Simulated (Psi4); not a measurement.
ClLi (SMILES [Li][Cl]), singlet, at a GFN2-xTB geometry (such geometries of metal compounds can be far from the true shape), with bond 1-2 at 2.0 times its length.

Input for Psi4:
```
memory 2 GB

molecule mol {
0 1
Li    0.000000    0.000000   -3.619718
Cl    0.000000    0.000000    0.293491
}

set {
  basis 6-31g*
  reference rks
}

energy('pbe0')
print_variables()
```

**Question.** What does this run give for the dipole moment, nuclear repulsion energy, number of basis functions, total energy?

**Answer.** 
| Item | Value |
|---|---|
| dipole moment | 14.80 D |
| nuclear repulsion energy | 6.8967 Eh |
| number of basis functions | 34 |
| total energy | -467.5015 Eh |
